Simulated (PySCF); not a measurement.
## Computed properties of Pb(H)(NMe2) (C₂H₇NPb), SMILES [N](C)(C)[PbH]

Pb(H)(NMe2) (C2H7NPb), SMILES C[N](C)[PbH] (connectivity only; charge and spin as stated), neutral, multiplicity 1. Coordinates come from a B3LYP-D3(BJ)/def2-SVP optimisation. The def2 effective core potentials stand for the cores of Pb; spin–orbit coupling is left out. Other conformers were not sampled. All values are computed for the isolated molecule unless a solvent is named; none is compared with measurement here.

**Structure.** The optimised structure has Cs symmetry. All 27 harmonic modes at B3LYP-D3(BJ)/def2-SVP (PySCF) are real, so it is a minimum. With heavy atoms numbered as in [PbH:1][N:3]([CH3:4])[CH3:5], the shortest bond between them is N3–C5 at 1.445 Å and the longest Pb1–N3 at 2.172 Å.

**Vibrations.** The strongest infrared lines (harmonic, unscaled, degenerate partners summed) lie at 1543 cm⁻¹ (516 km/mol, H 99 %), 2945 cm⁻¹ (244 km/mol, H 97 %), 2979 cm⁻¹ (110 km/mol, H 91 %, C 9 %). The softest mode is at 181 cm⁻¹ and the zero-point energy is 53.9 kcal/mol.

**Electronic structure.** CAM-B3LYP/def2-TZVP (PySCF) places the frontier levels at -7.25 and -1.22 eV, a gap of 6.03 eV, and gives a dipole moment of 1.20 D and a mean polarisability of 82.9 bohr³. PBE/def2-TZVP (PySCF) at the same geometry gives -4.97 and -2.66 eV, so its gap is 3.72 eV narrower. An orbital gap is neither the optical nor the fundamental gap.

**Excitations.** TDA-B3LYP/def2-SVPD (PySCF) has S1 at 3.34 eV (372 nm, f = 0.012, weak); the most intense of the 10 singlets computed lies at 5.84 eV (f = 0.24). T1 (TDA) is at 2.00 eV, 1.34 eV under S1. TDA-PBE/def2-SVPD (PySCF) puts S1 at 3.24 eV. No vertical singlet excitation falls in the visible range (under 3.1 eV).
